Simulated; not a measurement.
Reaction (redistribution): `C[C@H]1[O][Ge@@H]1[F]` + `C[Si](O)([SiH3])S` → `C[C@@H]1[O][Ge@@H]1[OH]` + `C[Si](F)([SiH3])S`

Gas-phase electronic energies from the program, PBE0-D4/def2-TZVP geometries. CCSD(T)/CBS adds triple-zeta CCSD(T) − MP2 to the extrapolated MP2 energy (def2 sets, frozen cores). For Ge outer-core shells are correlated without core-valence functions, which leaves a few kJ/mol of doubt a bond. Scalar relativity is left out up to krypton. One conformer a species, not always the lowest.

`C[C@H]1[O][Ge@@H]1[F]`:

Z-matrix (Å, degrees):
```
C
C 1 1.495
H 1 1.092 2 110.8
H 1 1.095 2 109.1 3 -119.0
H 1 1.091 2 112.0 3 121.8
O 2 1.441 1 115.9 3 -173.1
Ge 2 1.899 1 125.4 3 -97.9
H 2 1.092 1 114.2 3 53.3
F 7 1.731 2 119.2 1 163.8
H 7 1.521 2 132.8 1 -20.2
```

`C[Si](O)([SiH3])S`:

Cartesian coordinates in Å:
```
C 0.630 -1.379 1.087
Si 0.325 -0.135 -0.267
O 1.691 0.693 -0.685
Si -1.243 1.508 0.292
S -0.407 -1.314 -1.908
H 1.061 -0.886 1.961
H 1.325 -2.156 0.756
H -0.302 -1.862 1.389
H 2.373 0.201 -1.147
H -0.727 2.435 1.337
H -2.477 0.854 0.806
H -1.593 2.299 -0.919
H -0.654 -0.258 -2.703
```

`C[C@@H]1[O][Ge@@H]1[OH]`:

```xyz
11

C    -0.016    0.132   -1.502
C     0.793   -0.219   -0.291
O     0.340   -1.385    0.441
Ge    0.208    0.094    1.488
O    -1.458    0.538    1.871
H    -1.079    0.236   -1.274
H     0.335    1.069   -1.942
H     0.085   -0.659   -2.253
H     1.869   -0.234   -0.480
H     0.980    0.074    2.799
H    -2.058    0.354    1.143
```

`C[Si](F)([SiH3])S`:

```xyz
12

C    -1.380   -0.350   -1.243
Si   -0.049    0.548   -0.313
F    -0.580    2.029    0.021
Si    0.600   -0.435    1.710
S     1.634    0.649   -1.620
H    -2.304   -0.368   -0.661
H    -1.585    0.147   -2.195
H    -1.080   -1.380   -1.448
H     0.953   -1.859    1.468
H     1.798    0.273    2.240
H    -0.486   -0.373    2.725
H     2.477    1.119   -0.685
```

| level | ΔE (kcal/mol) |
| --- | --- |
| HF/def2-QZVPP | -4.0 |
| CCSD/CBS(def2) | -4.7 |

Question: What does CCSD(T)/CBS give? (Best estimate.)

Answer: The calculation gave: -4.6 kcal/mol. The listed levels differ from it by 0.6, -0.1 kcal/mol.

Largest T1 diagnostic among the species: 0.014.

CCSD(T)/CBS has its own doubt, a few kJ/mol and more with outer-core shells, so smaller differences from it don't rank the levels.

Wall-clock times of runs on species here (10 to 13 atoms): MP2/def2-QZVPP single point (4 runs), 25 to 30 s each; PBE0-D4/def2-TZVP relaxation (4 runs), 31 to 81 s each. They ran on 4 threads of Arm Neoverse V1 or Arm Neoverse V2. The hosts were shared, so the times are rough. The program was a development build.
